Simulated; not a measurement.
Values are calculated unless marked as measured or tabulated.
Lr80+, configuration [Ar] 3d5. Level of theory: non-relativistic Kohn-Sham, LB94 model potential, spin-polarised, spherical densities, point nucleus; open shells are filled with parallel spins first (spin-orbit coupling, left out, can overturn this in heavy ions); relativity is left out, which matters for an element this heavy (a radial shooting solver on a logarithmic mesh with Libxc functionals).

Radial electron density D(r) = 4 pi r^2 rho(r):

r (bohr)  D(r) (e/bohr)   spin D(r)
0.001611          18.44  -0.0000341
0.002015          26.56  -0.0000473
0.002501          37.02  -0.0000605
0.003104          50.39  -0.0000657
0.003852          66.60  -0.0000335
0.004781          84.90    0.000131
0.005981          104.2    0.000769
0.007423          120.4     0.00284
0.009213          130.9     0.00940
0.01143           133.5      0.0296
0.01419           129.2      0.0893
0.01761           123.7       0.258
0.02204           126.2       0.737
0.02735           142.1        1.90
0.03394           165.4        4.51
0.04212           178.1        9.74
0.05228           164.5        18.7
0.06489           132.6        30.9
0.08118           111.4        43.0
0.1007            116.1        47.3
0.125             117.4        39.8
0.1552            86.91        24.0
0.1926            40.63        9.55
0.239             10.80        2.28
0.2991            1.330       0.264
0.3712          0.07558      0.0147
0.4606         0.001547    0.000307

D(r) has 3 maxima, at r = 0.0110, 0.0425, 0.115 bohr, and minima at 0.0189, 0.0852 bohr, inside which lie 1.93, 11.48 electrons.

The calculation behind this took 0.11 s (wall time) on one thread (processor not recorded).
